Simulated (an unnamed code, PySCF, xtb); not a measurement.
Reaction 2 R1 + R2 + 2 R3 → 4 P1 + P2, each structure at its B3LYP-D3(BJ)/def2-SVP stationary point, reached from a drawn start (curvature not checked).
R1: CH4 (SMILES C), charge 0, multiplicity 1.
P1: H2 (SMILES [H][H]), charge 0, multiplicity 1.
R2, NH3 (SMILES N) (charge 0, multiplicity 1):
| atom | x (Å) | y (Å) | z (Å) |
|---|---|---|---|
| N | 0.0000 | 0.0000 | 0.3063 |
| H | 0.0000 | 0.9375 | -0.1021 |
| H | 0.8119 | -0.4688 | -0.1021 |
| H | -0.8119 | -0.4688 | -0.1021 |
R3, SiH4 (SMILES [SiH4]) (charge 0, multiplicity 1):
```xyz
5

Si     0.0000     0.0000     0.0000
H      0.8605     0.8605     0.8605
H     -0.8605    -0.8605     0.8605
H     -0.8605     0.8605    -0.8605
H      0.8605    -0.8605    -0.8605
```
P2, C2H11NSi2 (SMILES C[SiH](C)N[SiH3]) (charge 0, multiplicity 1):
```xyz
16

Si    -0.60784    -0.40253    -0.53053
N      1.00210    -0.79664     0.04140
Si     2.37121     0.24681     0.30929
C     -0.74291     1.47150    -0.60042
C     -1.90805    -1.13809     0.61357
H     -0.83309    -0.96438    -1.90158
H      1.20297    -1.78785     0.15444
H      2.86336     0.91236    -0.93687
H      2.05539     1.33634     1.28066
H      3.47438    -0.59209     0.86178
H     -0.61656     1.91702     0.39954
H      0.01525     1.91045    -1.26922
H     -1.73360     1.76831    -0.98096
H     -1.80412    -2.23363     0.68376
H     -1.81340    -0.72360     1.63040
H     -2.92507    -0.92407     0.24493
```

P less R. No zero-point or thermal terms. One arrangement of each flexible species, with no search for the lowest.

Correlated levels freeze the cores. CBS(a, b) extrapolates the correlation energy as X⁻³ and adds the Hartree–Fock energy of set b.

The values were computed with the unnamed code (Gaussian orbitals); PySCF for the D3/D4 terms; xtb for the GFN methods. All values are computed, each at the level named.

The comparison value is -0.136 eV (MP2/CBS(cc-pV(T+d)Z, cc-pV(Q+d)Z) + ΔCCSD(T)/cc-pV(T+d)Z). It is a level with limits of its own, not the exact answer.

Order these levels by how close they come to the comparison value for the reaction energy, closest first: PBE-D3(BJ)/def2-TZVPP, HF/cc-pV(T+d)Z, r2SCAN/def2-TZVPP, r2SCAN-D4/def2-TZVPP, GFN1-xTB. Give each level's value less the comparison value.

r2SCAN-D4/def2-TZVPP (-0.016 eV), r2SCAN/def2-TZVPP (0.050 eV), PBE-D3(BJ)/def2-TZVPP (0.096 eV), HF/cc-pV(T+d)Z (0.769 eV), GFN1-xTB (2.994 eV)

The unnamed code is an electronic-structure program.
